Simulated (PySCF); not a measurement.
Isomers of C10H10, mass 130.078 u with the commonest isotopes. Method used: PySCF, PBE0-D3(BJ)/def2-SVP geometry optimisation, gas phase. One conformer each, none proved a minimum here; rigid rotors.

Question: Order these by out-of-plane moment Σ m c² = (Ia + Ib − Ic)/2, largest first.
A. `[CH2:1]=[CH:2][C:3]1=[CH:4]/[CH:5]=[CH:6]\[CH:7]=[CH:8]/[CH:9]=[CH:10]\1` with C1–C2–C3–C4 177°, C3–C4–C5–C6 54°, C5–C6–C7–C8 -54°, C7–C8–C9–C10 57°, C2–C3–C10–C9 125°
B. `C#CC1=CC=CC12CCC2`
C. `CC1=CCC2=CC=CC=C12` (3-methylindene)

Answer: B (39.05 u·Å²), A (36.78 u·Å²), C (3.15 u·Å²).

Question: Order these by dipole moment, largest first.
A. `CC1=CCC2=CC=CC=C12` (3-methylindene)
B. `C#CC1=CC2(C=C1)CCC2`
C. `[CH2:1]=[CH:2][C:3]1=[CH:4]/[CH:5]=[CH:6]\[CH:7]=[CH:8]/[CH:9]=[CH:10]\1` with C1–C2–C3–C4 177°, C3–C4–C5–C6 54°, C5–C6–C7–C8 -54°, C7–C8–C9–C10 57°, C2–C3–C10–C9 125°
D. `C#CC1=CC=CC12CCC2`

Answer: B (1.40 D), D (0.88 D), A (0.64 D), C (0.29 D).

Question: Order these by rotational constant A, largest first.
A. 3-methylindene, `CC1=CCc2ccccc21`
B. `[CH2:1]=[CH:2][C:3]1=[CH:4]/[CH:5]=[CH:6]\[CH:7]=[CH:8]/[CH:9]=[CH:10]\1` with C1–C2–C3–C4 177°, C3–C4–C5–C6 54°, C5–C6–C7–C8 -54°, C7–C8–C9–C10 57°, C2–C3–C10–C9 125°
C. `C#CC1=CC=CC12CCC2`
D. `C#CC1=CC2(C=C1)CCC2`

Answer: D (4129 MHz), A (2513 MHz), B (2399 MHz), C (1758 MHz).

| SMILES | point group | Ia (u·Å²) | Ib (u·Å²) | Ic (u·Å²) | κ | μa (D) | μb (D) | μc (D) |
| --- | --- | --- | --- | --- | --- | --- | --- | --- |
| C#CC1=CC=CC12CCC2 | Cs | 287.48 | 338.89 | 548.27 | 0.36 | 0.87 | 0.16 | 0.00 |
| C#CC1=CC2(C=C1)CCC2 | Cs | 122.40 | 655.43 | 699.64 | -0.97 | 1.39 | 0.16 | 0.00 |
| CC1=CCc2ccccc21 | Cs | 201.09 | 401.20 | 595.99 | -0.51 | 0.57 | 0.29 | 0.00 |
| C=CC1=C/C=C\C=C/C=C\1 | C1 | 210.68 | 472.24 | 609.35 | -0.69 | 0.29 | 0.00 | 0.03 |

Time and hardware: 4 timed runs behind this (PBE0-D3(BJ)/def2-SVP geometry optimisation; inputs of 20 atoms) took 2.2 to 4 min of wall time each, on one thread of various Arm Neoverse and Intel Xeon processors (where recorded). Some hosts were shared, so the times are rough.
